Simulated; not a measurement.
All-electron atom: Es2+ in [Rn] 5f11 (the NIST ground configuration). Method: non-relativistic Kohn-Sham, SCAN, spin-polarised, spherical densities, point nucleus; open shells are filled with parallel spins first (spin-orbit coupling, left out, can overturn this in heavy ions); meta-GGA in the generalised Kohn-Sham scheme; relativity is left out, which matters for an element this heavy; computed with a radial shooting solver on a logarithmic mesh with Libxc functionals.

Normalised radial functions P(r) = r R(r), r in bohr:

```
   r/bohr * 6s up, o 5f up, + 5f down (the largest magnitude, 1.07, reaches the edge; | marks zero, & curves that meet)
 0.002229                             & *
 0.002575                             & *
 0.002997                             & *
 0.003461                             & *
 0.003998                             & *
 0.004654                             &  *
 0.005375                             &  *
 0.006257                             &  *
 0.007226                             &  *
 0.008412                             &  *
 0.009715                             &  *
  0.01131                             & *
  0.01306                             & *
  0.01521                             &*
  0.01756                             &*
  0.02044                             &
  0.02361                            *&
  0.02727                          *  &
  0.03174                         *   &
  0.03666                         *   &
  0.04268                        *    |&
  0.04929                         *   |&
  0.05738                          *  | &
  0.06627                            *| +o
  0.07714                             |*  &
  0.08909                             |   *&
   0.1037                             |     *&
   0.1198                             |      * &
   0.1383                             |    *     &
    0.161                             | *          &
    0.186                           * |             &
   0.2165                      *      |             &
   0.2501                    *        |            &
   0.2911                     *       |        &
   0.3362                         *   |   &
   0.3914                          &  |  *
    0.452                   &         |        *
   0.5262            &                |            *
   0.6077       &                     |           *
   0.7075   &                         |     *
    0.817  &                        * |
   0.9436   &             *           |
    1.098      &  *                   |
    1.269     *   &                   |
    1.477     *       +o              |
    1.706        *        &           |
    1.986            *       +o       |
    2.293                 *     &     |
     2.67                      *  &   |
    3.083                         * & |
    3.589                           *&|
    4.145                            &|
    4.826                             &
    5.573                             &
```

6s up: eigenvalue -52.107 eV, 5 radial nodes at r = 0.0193, 0.0711, 0.173, 0.370, 0.789 bohr, <r> = 1.54 bohr, 90 % of the charge inside 2.19 bohr. 5f up: eigenvalue -27.000 eV, 1 radial node at r = 0.371 bohr, <r> = 1.04 bohr, 90 % of the charge inside 1.65 bohr. 5f down: eigenvalue -24.810 eV, 1 radial node at r = 0.371 bohr, <r> = 1.06 bohr, 90 % of the charge inside 1.68 bohr.

The run behind this needed 0.26 s of wall time on one thread (processor not recorded).
